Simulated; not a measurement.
Correlation energies from several functionals, in hartree. Species: Ba [Xe] 6s2; Ge2+ [Ar] 3d10 4s2; Tc2+ [Kr] 4d5; Rb+ [Kr]. Calculated with a radial shooting solver on a logarithmic mesh with Libxc functionals: non-relativistic Kohn-Sham, PBE, spin-polarised, spherical densities, point nucleus. Every spin shell is full or empty, so the densities are truly spherical. Functionals are evaluated on that one density, not self-consistently.

| functional | Ba | Ge2+ | Tc2+ | Rb+ |
|---|---|---|---|---|
| PW92 | -5.3562 | -2.7678 | -3.8597 | -3.3266 |
| PBEsol | -3.4026 | -1.6685 | -2.3944 | -2.0453 |
| LYP | -2.8321 | -1.4786 | -2.0263 | -1.7731 |
| P86 | -3.4225 | -1.6563 | -2.3859 | -2.0373 |
| PW91 | -3.2492 | -1.5838 | -2.2844 | -1.9436 |
| AM05 | -4.9953 | -2.5521 | -3.5870 | -3.0765 |
| OP (B88) | -2.7457 | -1.4266 | -1.9608 | -1.7160 |
| SCAN | -3.0165 | -1.4709 | -2.0985 | -1.7836 |

Time and hardware: 4 timed runs behind this took 0.24 to 0.36 s of wall time each, on one thread (processor not recorded).
